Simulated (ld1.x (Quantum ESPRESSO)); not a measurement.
## Pseudopotential generation for As (Z = 33): ultrasoft, LDA (PZ), fully relativistic.

arsenic (As), ultrasoft, made with ld1.x (Quantum ESPRESSO) 7.5 (LDA (PZ), fully relativistic). Core [Ne], reference 3s2 3p6 3d10 4s1 4p4. Waves: 3s (bound): rc 0.80 bohr; 4s (bound): rc 0.80 bohr; 3p (bound): rcut 0.95, rcutus 1.20 bohr; 4p (bound): rcut 0.95, rcutus 1.20 bohr; 3d (bound): rcut 0.75, rcutus 1.00 bohr; 3d channel at -0.2 Ry: rcut 0.75, rcutus 1.00 bohr; 4f channel at 0.1 Ry: rcut 0.65, rcutus 0.80 bohr; 4f channel at 0.85 Ry: rcut 0.65, rcutus 0.80 bohr. Local part: all-electron potential smoothed inside 0.85 bohr (lloc = -2). Core correction: Bessel-smoothed model core inside 0.55 bohr. Augmentation charge: built from norm-conserving waves at rcut, not smoothed further.

Open shells are filled in proportion to 2j + 1 (rel_dist='average').

(1) Does this generation succeed?

Results:

(1) No. ld1.x (Quantum ESPRESSO) 7.5 stopped with "compute_chi: chi too large beyond r_c": the function χ = (ε − T − V_loc)φ does not vanish beyond the cutoff radius.

Cost: the run behind this lasted 0.24 s of wall time on one thread (processor not recorded).
